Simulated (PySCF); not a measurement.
B(F)(Me)2(NH3) (C2H9BFN), SMILES CB(C)F.N (of its parts, which are bonded in the computed structure), neutral, multiplicity 1. Geometry optimised at B3LYP-D3(BJ)/def2-SVP.

Computed with B3LYP-D3(BJ)/def2-SVP run with PySCF.

Harmonic wavenumbers (cm⁻¹): 157, 188, 206, 252, 258, 319, 365, 381, 498, 692, 704, 782, 783, 844, 854, 981, 1140, 1181, 1261, 1328, 1328, 1437, 1450, 1452, 1461, 1609, 1619, 2995, 2999, 3062, 3065, 3086, 3090, 3446, 3563, 3579. Rotational constants (GHz): 4.209, 4.146, 3.909; symmetry number 1.

Question: Work out the zero-point energy and the ideal-gas rigid-rotor harmonic-oscillator thermochemistry at 298.15 K and 1 atm.

Answer: ZPE = ½ Σ hcν = ½ × 52415 cm⁻¹ = 74.93 kcal/mol. H − E(el) = 80.24 kcal/mol. Entropy in cal/(mol K): translation 38.94, rotation 25.96, vibration 16.16, total 81.06. G − E(el) = 56.07 kcal/mol. Cp = 28.92 cal/(mol K).
